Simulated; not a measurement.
Spin states of LaCl2 ([Cl][La][Cl]). Each multiplicity (2, 4) was relaxed separately from this start (or a copy with other small noise):

```xyz
3

La     0.6413    -0.0626     0.7445
Cl     1.1780     0.3659    -1.5994
Cl    -1.8193    -0.3033     0.8549
```

Charge 0. Energies are electronic, without zero-point terms. Only these multiplicities were tried. The multiplicity alone is fixed; the spatial state is the one that the search reached.

**Question.** Which multiplicity is lowest with r2SCAN/def2-TZVP with def2 ECPs (unrestricted), and by how much?

**Answer.** Doublet < quartet. The doublet lies lowest; the quartet follows 105.3 kcal/mol above it.

| state | ΔE (kcal/mol) | <S²> | point group | bonding | Hessian |
|---|---|---|---|---|---|
| doublet | 0.0 | 0.75 | C2v | same bonds, bent, 113° | minimum |
| quartet | 105.3 | 3.76 | D∞h | same bonds, linear | very flat minimum (lowest mode 19 cm⁻¹) |

- doublet: distances La1–Cl2 2.587 Å, La1–Cl3 2.587 Å; angles at La1 113°.
- quartet: distances La1–Cl2 2.848 Å, La1–Cl3 2.848 Å; angles at La1 180°.

Spin–orbit coupling is left out, which matters for heavy atoms.
